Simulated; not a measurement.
Hs4+, 104 electrons, occupied as [Rn] 5f14 6d4.

Method: Dirac Kohn-Sham, PBE, spin-unpolarised, spherical densities, finite nucleus; open shells fill j = l - 1/2 first; Fermi nuclear charge, rms radius 5.97 fm (estimated from 0.836 A^(1/3) + 0.57 fm); computed with a radial shooting solver on a logarithmic mesh with Libxc functionals.

Energy parts (hartree):
part                        energy
total                  -42857.9538
kinetic                 58841.0344
electron-nucleus      -116370.6025
Hartree                 15323.0793
exchange-correlation     -651.4648

Orbitals (lengths in bohr, moments of r in powers of bohr; <r^-3> diverges for s and p1/2; r(max) is where P^2 peaks):
orbital  occ.  eigenvalue (hartree)  <r^-3>    r(max)   <1/r>
1s1/2       2             -6376.561       -  0.005810   169.8
2s1/2       2             -1273.882       -   0.03715   44.90
2p1/2       2             -1239.015       -   0.02481   45.29
2p3/2       4             -914.4469   64350   0.03611   27.52
3s1/2       2             -338.6464       -    0.1064   15.89
3p1/2       2             -321.7885       -   0.09709   15.89
3p3/2       4             -243.9828   17180    0.1191   11.16
3d3/2       4             -217.5296    3105   0.09031   11.06
3d5/2       6             -203.6281    2133   0.09579   10.30
4s1/2       2             -95.56689       -    0.2356   6.783
4p1/2       2             -87.42858       -    0.2300   6.698
4p3/2       4             -65.59690    4945    0.2706   5.086
4d3/2       4             -52.87918   867.8    0.2566   4.917
4d5/2       6             -49.21832   575.7    0.2673   4.648
4f5/2       6             -32.48976   154.5    0.2199   4.427
4f7/2       8             -31.42994   140.9    0.2244   4.326
5s1/2       2             -24.81220       -    0.4721   3.118
5p1/2       2             -21.26114       -    0.4779   3.013
5p3/2       4             -15.21311    1361    0.5557   2.387
5d3/2       4             -10.03154   212.1    0.5785   2.178
5d5/2       6              -9.15839   137.6    0.6013   2.066
6s1/2       2              -5.34651       -    0.9559   1.349
6p1/2       2              -4.14873       -     1.013   1.234
5f5/2       6              -3.18439   25.12    0.6642   1.651
5f7/2       8              -3.01890   22.39    0.6778   1.607
6p3/2       4              -3.00979   240.3     1.212  0.9721
6d3/2       4              -1.65861   23.93     1.481  0.7406
6d5/2       0              -1.56251   15.01     1.558  0.7001
7s1/2       0              -1.54672       -     2.139  0.5558
7p1/2       0              -1.24406       -     2.405  0.4892
7p3/2       0              -1.04699   45.01     2.855  0.4153

The highest occupied level is 6d3/2 at -45.133 eV. Summed over all electrons, <r^2> = 47.37 bohr^2, which gives a Langevin (diamagnetic) susceptibility term of -37.5 x 10^-6 cm^3/mol. The electron density at the nucleus is 2.46e+07 e/bohr^3.

Cost: the calculation behind this took 0.21 s of wall time on one thread (processor not recorded).
